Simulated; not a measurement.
Input (CCSD(T)/def2-QZVPP):
A basis named .json is the Basis Set Exchange file of that set.

Input:
```yaml
crystal:
  periodic: [false, false, false]
  atoms:
    - {symbol: Sb, position_ang: [0.00344590, -0.00012816, 0.04590905]}
    - {symbol: H, position_ang: [-0.07516195, -1.23152961, -1.17508158]}
    - {symbol: H, position_ang: [-0.10057883, 1.23806566, -1.16627979]}
basis:
  gaussian:
    orbitals: def2-QZVPP.json
total_charge: -1
magnetization: {spin_polarized: false}
correlation: {method: ccsd_t, electrons: outside_noble_gas}
```

Output:

```
Functional definition: HF
integrals: 0.30 GiB planned
851 factors; integrals over basis functions are off by at most 9.0e-4 eV
mean field: 0.35 GiB planned
mean field evaluation 1: about -6541.4971 eV, gradient 1.2e1 eV
mean field evaluation 2: about -6541.4976 eV, gradient 1.2e1 eV
mean field evaluation 4: about -6542.0836 eV, gradient 1.5e0 eV
mean field evaluation 8: about -6542.0989 eV, gradient 1.5e-1 eV
mean field evaluation 16: about -6542.0080 eV, gradient 6.5e0 eV
mean field -6542.09902610 eV, -240.4177048151 hartree, gradient 7.9e-6 eV, S^2 0.000000; 0 other end points of the search recorded, 0 dependent functions left out
9 core orbitals not correlated
reference -6542.09902610 eV, -240.4177048151 hartree; 4, 4 occupied and 129, 129 virtual orbitals, 851 factors
second order -4.17107294 eV of doubles, -0.00000000 eV of singles
coupled cluster: 0.66 GiB planned
cycle   1  -4.58004805 eV  change   -4.1e-1 eV  update   6.0e-2
cycle   2  -4.75276617 eV  change   -1.7e-1 eV  update   2.1e-2
cycle   3  -4.76757704 eV  change   -1.5e-2 eV  update   6.6e-3
cycle   4  -4.76700202 eV  change    5.8e-4 eV  update   2.2e-3
cycle   5  -4.76632819 eV  change    6.7e-4 eV  update   6.5e-4
cycle   6  -4.76623647 eV  change    9.2e-5 eV  update   1.8e-4
cycle   7  -4.76629553 eV  change   -5.9e-5 eV  update   5.8e-5
cycle   8  -4.76629980 eV  change   -4.3e-6 eV  update   1.7e-5
cycle   9  -4.76629567 eV  change    4.1e-6 eV  update   4.5e-6
perturbative correction -0.19762536 eV, -0.0072625980 hartree
Total energy: -6547.06294712 eV, -240.6001255481 hartree
```
